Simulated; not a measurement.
The same redistribution along the group B, Al, Ga, In.

Computed with an electronic-structure code on PBE0-D4/def2-TZVP structures; ΔE is electronic, products minus reactants. CCSD(T)/CBS is the MP2 limit (def2-TZVPP, def2-QZVPP) plus CCSD(T) − MP2 in def2-TZVPP, frozen cores. DFT in def2-TZVPP. def2 core potentials past Kr. For Ga, In, Sn outer-core shells are correlated without core-valence functions, which leaves a few kJ/mol of doubt a bond. Scalar relativity is left out up to krypton. Each species was taken in one conformer, which may not be the lowest.

```csv
reaction,CCSD(T)/CBS(def2) (eV)
`C=CB(F)F` + `C[O][SnH3]` → `COB(F)F` + `C=[CH][SnH3]`,-0.78
`C=[CH][Al]([F])[F]` + `C[O][SnH3]` → `C[O][Al]([F])[F]` + `C=[CH][SnH3]`,?
`C=[CH][Ga]([F])[F]` + `C[O][SnH3]` → `C[O][Ga]([F])[F]` + `C=[CH][SnH3]`,0.02
`C=[CH][In]([F])[F]` + `C[O][SnH3]` → `C[O][In]([F])[F]` + `C=[CH][SnH3]`,0.26
```

Question: Fill in the missing values. (An estimate is asked.)

Answer: Computed: `C=[CH][Al]([F])[F]` + `C[O][SnH3]` → `C[O][Al]([F])[F]` + `C=[CH][SnH3]`: -0.84 eV.

Largest T1 diagnostic: 0.017, for `C[O][In]([F])[F]`.

Wall-clock times of runs on species here (8 to 9 atoms): PBE0-D4/def2-TZVPP single point (10 runs), 1.3 to 7 s each; PBE0-D4/def2-TZVP vibrational analysis (10 runs), 58 s to 5.2 min each. They ran on 2 to 4 threads of Intel Xeon 6975P-C (where recorded). Some hosts were shared, and the program was a development build.
